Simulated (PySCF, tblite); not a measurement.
Isomers of [C8H16P]+ (charge +1), one GFN2-xTB conformer each. Single-point energies are computed at PBE0/pcSseg-1 (PySCF, gas phase, no added dispersion term), electronic only.

Task: Rank them by PBE0/pcSseg-1 energy, lowest first (kcal/mol).
A. `[CH2:1]=[CH:2][C@@H:3]1[CH2:4][CH2:5][C@@H:6]([CH3:7])[P@@H+:8]1[CH3:9]` (charge +1) with C1–C2–C3–C4 -129°, C2–C3–C4–C5 -162°, C3–C4–C5–C6 52°, C4–C5–C6–C7 -160°, C5–C6–P8–C9 134°
B. `C[P+]12CCC(CC1)CC2`
C. `[CH2:1]=[CH:2][PH+:3]1[CH2:4][CH2:5][CH2:6][CH2:7][CH2:8][CH2:9]1` (charge +1) with C1–C2–P3–C4 -117°, C2–P3–C4–C5 178°, P3–C4–C5–C6 50°, C4–C5–C6–C7 -74°, C5–C6–C7–C8 107°
D. `[CH3:1][P@+:2]12[CH2:3][CH2:4][CH2:5][C@H:6]1[CH2:7][CH2:8][CH2:9]2` (charge +1) with C1–P2–C3–C4 -140°, P2–C3–C4–C5 39°, C3–C4–C5–C6 -49°, C4–C5–C6–C7 -79°
E. `[CH3:1][CH2:2][P@H+:3]([CH3:4])[C:5]1=[CH:6][CH2:7][CH2:8][CH2:9]1` (charge +1) with C1–C2–P3–C4 -179°, C2–P3–C5–C6 -116°, C5–C6–C7–C8 -11°, C6–C7–C8–C9 18°, C7–C8–C9–C5 -18°, P3–C5–C9–C8 -169°
F. `[CH3:1][CH2:2][C:3]1=[C:4]([CH3:5])[P@H+:6]([CH3:7])[CH2:8][CH2:9]1` (charge +1) with C1–C2–C3–C4 86°, C3–C4–P6–C7 128°, C4–P6–C8–C9 -13°, P6–C8–C9–C3 15°, C2–C3–C9–C8 167°
G. `[CH2:1]=[CH:2][C@@H:3]1[C@@H:4]([CH2:5][CH3:6])[P@H+:7]1[CH2:8][CH3:9]` (charge +1) with C1–C2–C3–C4 39°, C3–C4–C5–C6 157°, C4–P7–C8–C9 -105°
H. `[CH2:1]=[CH:2][C@@H:3]1[CH2:4][P@@H+:5]([CH2:6][CH3:7])[C@H:8]1[CH3:9]` (charge +1) with C1–C2–C3–C4 -127°, C4–P5–C6–C7 -79°, C2–C3–C4–P5 -138°, C3–C4–P5–C6 -102°, C4–P5–C8–C9 -136°, C2–C3–C8–P5 138°
I. `[CH2:1]=[CH:2][P@@H+:3](/[CH:4]=[CH:5]\[CH3:6])[CH:7]([CH3:8])[CH3:9]` (charge +1) with C1–C2–P3–C4 131°, C2–P3–C4–C5 -71°, C2–P3–C7–C8 52°
J. `[CH3:1][CH2:2][P@+:3]12[CH2:4][CH2:5][C@H:6]([CH2:7][CH2:8]1)[CH2:9]2` (charge +1) with C1–C2–P3–C4 62°

Result: D (0.0), B (0.6), J (7.2), F (20.5), E (25.0), A (31.5), C (36.6), H (50.1), I (52.5), G (67.0).

As drawn, the highest has a three-membered ring, which the lowest lacks. Neighbours under 5.0 kcal/mol apart (C[P@+]12CCC[C@H]1CCC2 and C[P+]12CCC(CC1)CC2; CCC1=C(C)[P@H+](C)CC1 and CC[P@H+](C)C1=CCCC1; C=C[C@@H]1C[P@@H+](CC)[C@H]1C and C=C[P@@H+](/C=C\C)C(C)C) can change places with a better method, another conformer or zero-point energy. GFN2-xTB itself gives, in the same order: 0.0, 0.7, 7.1, 24.2, 28.1, 34.8, 38.5, 54.1, 59.1, 71.3. Both levels put the same isomer lowest; measured from each level's own lowest isomer, the values differ by up to 6.6 kcal/mol (C=C[P@@H+](/C=C\C)C(C)C: 59.1 against 52.5).

Task: Which frontier levels and rotational constants go with these structures?

Result: 
| SMILES | HOMO (eV, PBE0/pcSseg-1) | LUMO (eV) | A, B, C (MHz) |
| --- | --- | --- | --- |
| C[P@+]12CCC[C@H]1CCC2 | -13.28 | -3.61 | 1730, 1521, 1099 |
| C[P+]12CCC(CC1)CC2 | -12.76 | -3.07 | 2110, 1280, 1279 |
| CC[P@+]12CC[C@H](CC1)C2 | -13.03 | -3.56 | 2531, 1086, 1009 |
| CCC1=C(C)[P@H+](C)CC1 | -11.52 | -4.65 | 2083, 987.2, 789.4 |
| CC[P@H+](C)C1=CCCC1 | -11.52 | -4.81 | 1988, 904.0, 773.3 |
| C=C[C@@H]1CC[C@@H](C)[P@@H+]1C | -11.50 | -4.12 | 2186, 1003, 779.2 |
| C=C[PH+]1CCCCCC1 | -12.66 | -5.10 | 2348, 958.4, 756.8 |
| C=C[C@@H]1C[P@@H+](CC)[C@H]1C | -11.20 | -4.76 | 2560, 772.7, 670.3 |
| C=C[P@@H+](/C=C\C)C(C)C | -12.16 | -5.24 | 1706, 1008, 696.8 |
| C=C[C@@H]1[C@@H](CC)[P@H+]1CC | -11.39 | -5.13 | 1595, 993.3, 700.2 |

Task: What happens when harmonic zero-point energies from GFN2-xTB frequencies are added?

Result: 
```json
{"SMILES": "C[P@+]12CCC[C@H]1CCC2", "ZPE (kcal/mol)": "138.9", "electronic (kcal/mol)": "0.0", "with ZPE (kcal/mol)": "0.0"}
{"SMILES": "C[P+]12CCC(CC1)CC2", "ZPE (kcal/mol)": "139.1", "electronic (kcal/mol)": "0.6", "with ZPE (kcal/mol)": "0.8"}
{"SMILES": "CC[P@+]12CC[C@H](CC1)C2", "ZPE (kcal/mol)": "138.9", "electronic (kcal/mol)": "7.2", "with ZPE (kcal/mol)": "7.2"}
{"SMILES": "CCC1=C(C)[P@H+](C)CC1", "ZPE (kcal/mol)": "135.5", "electronic (kcal/mol)": "20.5", "with ZPE (kcal/mol)": "17.0"}
{"SMILES": "CC[P@H+](C)C1=CCCC1", "ZPE (kcal/mol)": "135.6", "electronic (kcal/mol)": "25.0", "with ZPE (kcal/mol)": "21.7"}
{"SMILES": "C=C[C@@H]1CC[C@@H](C)[P@@H+]1C", "ZPE (kcal/mol)": "135.6", "electronic (kcal/mol)": "31.5", "with ZPE (kcal/mol)": "28.1"}
{"SMILES": "C=C[PH+]1CCCCCC1", "ZPE (kcal/mol)": "137.0", "electronic (kcal/mol)": "36.6", "with ZPE (kcal/mol)": "34.6"}
{"SMILES": "C=C[C@@H]1C[P@@H+](CC)[C@H]1C", "ZPE (kcal/mol)": "134.9", "electronic (kcal/mol)": "50.1", "with ZPE (kcal/mol)": "46.1"}
{"SMILES": "C=C[P@@H+](/C=C\\C)C(C)C", "ZPE (kcal/mol)": "133.5", "electronic (kcal/mol)": "52.5", "with ZPE (kcal/mol)": "47.1"}
{"SMILES": "C=C[C@@H]1[C@@H](CC)[P@H+]1CC", "ZPE (kcal/mol)": "134.3", "electronic (kcal/mol)": "67.0", "with ZPE (kcal/mol)": "62.4"}
```

The zero-point energies span 5.6 kcal/mol. The order is unchanged.

Wall times with 25 atoms in the input, where recorded: PBE0/pcSseg-1 NMR shielding in PySCF (10 runs), 44 s to 3.2 min each. They ran on one thread of Arm Neoverse V1 or Arm Neoverse V2 (where recorded). Each time covers all that its run computed. Some hosts were shared with other jobs.
